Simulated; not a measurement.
Values are calculated unless marked as measured or tabulated.
All-electron atom: Eu+ in [Kr] 4d10 4f7 5s1 5p6 6s1 5f1 (not the ground configuration).

Code: a radial shooting solver on a logarithmic mesh with Libxc functionals. Model: Dirac Kohn-Sham, PBE, spin-unpolarised, spherical densities, finite nucleus; open shells fill j = l - 1/2 first; Fermi nuclear charge, rms radius 5.1115 fm.

Energy parts (eV):
total: -295223.82
kinetic: 320956.72
electron-nucleus: -723511.93
Hartree: 113934.30
exchange-correlation: -6602.91

Orbitals (lengths in bohr, moments of r in powers of bohr; <r^-3> diverges for s and p1/2; r(90%) holds 90 % of the orbital's charge):
\begin{tabular}{lrrrrr}
orbital & occ. & eigenvalue (eV) & r(90%) & <r^-3> & <r> \\ \hline
1s1/2 & 2 & -48329.51 & 0.0403 & - & 0.02232 \\
2s1/2 & 2 & -7945.646 & 0.147 & - & 0.09459 \\
2p1/2 & 2 & -7539.397 & 0.130 & - & 0.07907 \\
2p3/2 & 4 & -6891.339 & 0.139 & 9386 & 0.08580 \\
3s1/2 & 2 & -1760.198 & 0.366 & - & 0.2491 \\
3p1/2 & 2 & -1584.631 & 0.359 & - & 0.2388 \\
3p3/2 & 4 & -1452.516 & 0.377 & 1975 & 0.2517 \\
3d3/2 & 4 & -1148.573 & 0.349 & 330.7 & 0.2235 \\
3d5/2 & 6 & -1119.822 & 0.354 & 295.2 & 0.2276 \\
4s1/2 & 2 & -361.9215 & 0.814 & - & 0.5663 \\
4p1/2 & 2 & -294.1058 & 0.844 & - & 0.5795 \\
4p3/2 & 4 & -265.0166 & 0.886 & 435.7 & 0.6088 \\
4d3/2 & 4 & -153.3644 & 0.976 & 61.50 & 0.6487 \\
4d5/2 & 6 & -148.1495 & 0.991 & 54.15 & 0.6592 \\
4f5/2 & 6 & -18.4660 & 1.58 & 7.166 & 0.9152 \\
4f7/2 & 1 & -17.8304 & 1.61 & 6.908 & 0.9282 \\
5s1/2 & 1 & -59.7458 & 1.96 & - & 1.363 \\
5p1/2 & 2 & -41.1433 & 2.22 & - & 1.521 \\
5p3/2 & 4 & -37.0862 & 2.34 & 60.20 & 1.608 \\
5f5/2 & 1 & -2.5238 & 11.7 & 0.04076 & 7.929 \\
5f7/2 & 0 & -2.5204 & 11.7 & 0.04152 & 7.944 \\
6s1/2 & 1 & -12.3332 & 4.94 & - & 3.444 \\
\end{tabular}

The highest occupied level is 5f5/2 at -2.524 eV. The electron density at the nucleus is 5.789e+05 e/bohr^3.

The run behind this took 0.25 s of wall time on one thread (processor not recorded).
